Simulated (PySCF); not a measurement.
Highest harmonic wavenumber (cm⁻¹) of eight silicon and germanium compounds: PBE-D3(BJ) beside B3LYP-D3(BJ), computed with PySCF for isolated molecules in the bases named; differences from unrounded values. The eight are the first of their class met in an unordered collection, after screening for sound electronic states; none was chosen by its value. Each level has its own optimised geometry.

```json
[
 {"molecule": "Si(H)(F)(Cl)(OMe) (CH4ClFOSi), SMILES CO[SiH](F)Cl", "basis": "def2-SVP", "B3LYP-D3(BJ)": "3126", "PBE-D3(BJ)": "3060", "difference": "-66"},
 {"molecule": "Si(Cl)3(SiH3) (Cl₃H₃Si₂), SMILES [SiH3][Si](Cl)(Cl)Cl", "basis": "def2-SVP", "B3LYP-D3(BJ)": "2242", "PBE-D3(BJ)": "2188", "difference": "-55"},
 {"molecule": "C₄H₁₂Si₂, SMILES CC[C@@H]1C[SiH2][SiH2]1", "basis": "def2-SVP", "B3LYP-D3(BJ)": "3110", "PBE-D3(BJ)": "3058", "difference": "-52"},
 {"molecule": "CH₈FNOSi₂, SMILES C([SiH2]N[SiH2]O)F", "basis": "def2-SVP", "B3LYP-D3(BJ)": "3868", "PBE-D3(BJ)": "3756", "difference": "-112"},
 {"molecule": "C3H7NSi, SMILES [SiH2](C#C)CN", "basis": "def2-SVP", "B3LYP-D3(BJ)": "3562", "PBE-D3(BJ)": "3481", "difference": "-81"},
 {"molecule": "CH7FOSi2, SMILES O([Si@H]([SiH3])F)C", "basis": "def2-SVP", "B3LYP-D3(BJ)": "3114", "PBE-D3(BJ)": "3048", "difference": "-66"},
 {"molecule": "CH₁₂Si₅, SMILES [SiH3][Si]1([SiH3])[SiH2]C[SiH2]1", "basis": "def2-SVP", "B3LYP-D3(BJ)": "3120", "PBE-D3(BJ)": "3072", "difference": "-47"},
 {"molecule": "FGeH6NSi, SMILES F[SiH2][NH][GeH3]", "basis": "def2-SVP", "B3LYP-D3(BJ)": "3576", "PBE-D3(BJ)": "3507", "difference": "-69"}
]
```

PBE-D3(BJ) lies below B3LYP-D3(BJ) in 8 and above it in 0 of the eight; the mean signed difference is -68 and the largest -112 cm⁻¹.
